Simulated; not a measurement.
Cost and result up the ladder for GaCl2(iPr) (C₃H₇Cl₂Ga) (13 atoms). The state is a singlet with charge 0. Geometry: B3LYP-D4/def2-SVP.

Cartesian coordinates in Å:
```
C -0.1700 0.4399 -0.0974
C 0.9993 0.7280 0.8516
C -1.3405 -0.2523 0.6136
Cl 0.2076 -0.1832 -3.7100
Cl 1.4222 -2.5751 -1.2490
Ga 0.4430 -0.6763 -1.6172
H -0.5214 1.3820 -0.5502
H 1.8163 1.2772 0.3563
H 1.4238 -0.2007 1.2667
H 0.6593 1.3428 1.7042
H -1.6939 0.3645 1.4592
H -2.2015 -0.4160 -0.0546
H -1.0443 -1.2307 1.0267
```

The program on 4 threads of Arm Neoverse V1 on a shared host. Times are rough, and most runs start from the orbitals of an earlier one. ωB97M-V/def2-TZVP serves as the yardstick here, not as an exact answer. Differences are given only for rows in sets of like size (and for xTB, whose basis is part of the method), since another set adds its own error. Binding counts from free atoms at the same level (C triplet, Cl doublet, Ga doublet, H doublet; other spins of the atoms weren't run), without zero-point energy or a counterpoise term.

Correlated methods freeze 22 core orbitals; core or outer-core shells of Ga are correlated, in sets that lack core-valence functions. The rows differ in basis, and correlated rows in double-zeta sets carry the largest basis error. Another isomer (singlet) lies 0.05 eV lower at PBE0-D4/def2-TZVP; other spin states weren't run for this one.

Correlated methods converge slowly with the basis, most of all in double-zeta sets.

```tsv
level	functions	binding energy per atom (eV)	difference from ωB97M-V/def2-TZVP (eV)
PBE-D4/def2-TZVP (with forces)	257	3.84	0.06
r2SCAN-D4/def2-TZVP	257	3.80	0.02
PBE-D4/def2-SVP	145	3.88	–
PBE0-D4/def2-SVP	145	3.84	–
MP2/def2-TZVP	257	3.73	-0.05
PBE0-D4/def2-TZVP	257	3.81	0.02
ωB97M-V/def2-TZVP	257	3.78	0.00
CCSD(T)/def2-SVP	145	3.63	–
HF/def2-TZVP	257	2.87	-0.92
```

Problem. Estimate how long each takes.

Solution. PBE-D4/def2-SVP 1.8 s; PBE0-D4/def2-SVP 2.7 s; PBE-D4/def2-TZVP (with forces) 3.9 s; HF/def2-TZVP 4.1 s; MP2/def2-TZVP 5.5 s; PBE0-D4/def2-TZVP 7 s; r2SCAN-D4/def2-TZVP 7 s; ωB97M-V/def2-TZVP 16 s; CCSD(T)/def2-SVP 28 s. On shared hardware such times vary by a factor of up to 3.
